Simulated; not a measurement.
Reactions of CH₄BClOS, SMILES `CSB(O)Cl`.

Isolated molecules relaxed with PBE0-D4/def2-TZVP; ΔE leaves out vibrations. CCSD(T)/CBS adds triple-zeta CCSD(T) − MP2 to the extrapolated MP2 energy (def2 sets, frozen cores). This one scheme is used for every species. Functionals use def2-TZVPP. Elements past krypton have def2 core potentials. For Ge, Sn outer-core shells are correlated without core-valence functions, which leaves a few kJ/mol of doubt a bond. Scalar relativity is left out up to krypton. One conformer a species, not always the lowest.

```tsv
reaction	ωB97M-V (kJ/mol)
`CSB(O)Cl` + `C[SiH3]` → `C[SiH2]B(O)Cl` + CH₃SH	93
`CSB(O)Cl` + `FC(F)(F)C1=CC(C(F)(F)F)=[O+][Sn-]([Cl])[O]1` → `O[B-]1(Cl)OC(C(F)(F)F)=CC(C(F)(F)F)=[O+]1` + `C[S][Sn][Cl]`	16
`CSB(O)Cl` + `OBCF` → `CSB(O)CF` + `OBCl`	-2
`CSB(O)Cl` + `C[SiH3]` → `OB([SiH3])Cl` + `CSC`	132
`CSB(O)Cl` + H₂ → `OBCl` + CH₃SH	45
`CSB(O)Cl` + SiH₄ → `CSBO` + `[SiH3]Cl`	-1
`CSB(O)Cl` + `[CH3][GeH2][SH]` → `CSB(C)O` + `[SH][GeH2][Cl]`	-4
```

Q: Give the CCSD(T)/CBS values in the same order. (Best estimate.)

A: the program gave: 91, 21, -3, 129, 47, -2, 0 kJ/mol.

Largest T1 diagnostic: 0.016, for `FC(F)(F)C1=CC(C(F)(F)F)=[O+][Sn-]([Cl])[O]1`.

Wall-clock times of runs on species here: PBE0-D4/def2-TZVP vibrational analysis (14 runs), 0.15 s to 3.2 min each. They ran on 2 to 11 threads of various AMD EPYC, Arm Neoverse and Intel Xeon processors (where recorded), plus one NVIDIA H100 GPU for one of the runs. Some shared hosts; development build.
